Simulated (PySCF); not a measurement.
## Po+ (polonium, charge +1) across methods

[Xe] 4f14 5d10 6s2 6p3, high-spin 4S determinant. Calculation: PySCF 2.14, in aug-cc-pwCVDZ-PP with ECP60MDF; a scalar-relativistic core potential.

```tsv
method	E (hartree)	mean ε 6s α (eV)	mean ε 6s β (eV)	mean ε 6p α (eV)	Σ⟨r²⟩ (bohr²)	⟨S²⟩
LDA	-237.1668	-25.846	-24.271	-13.912	55.77	3.751
r2SCAN	-237.5934	-26.414	-23.727	-14.264	55.54	3.753
r2SCANh	-237.5727	-27.157	-24.145	-14.693	55.53	3.753
wB97M-V	-237.4239	-30.313	-26.977	-17.126	55.71	3.752
B3LYP	-237.5564	-27.141	-24.783	-14.632	55.77	3.751
HSE06	-237.4828	-27.195	-24.396	-14.572	55.71	3.751
UHF	-236.45465	-32.875	-26.395	-17.903	56.16	3.755
PBE0	-237.4881	-27.690	-24.742	-15.013	55.61	3.752
PBE	-237.5027	-25.615	-23.745	-13.811	55.72	3.751
```

Energies and moments cover only the electrons outside the core potential. Spin-orbit coupling, which splits the p, d and f shells strongly at this Z, is absent. Spin-orbit coupling is strong in this species (close to jj coupling), so the high-spin LS determinant is a model state, not a physical level.
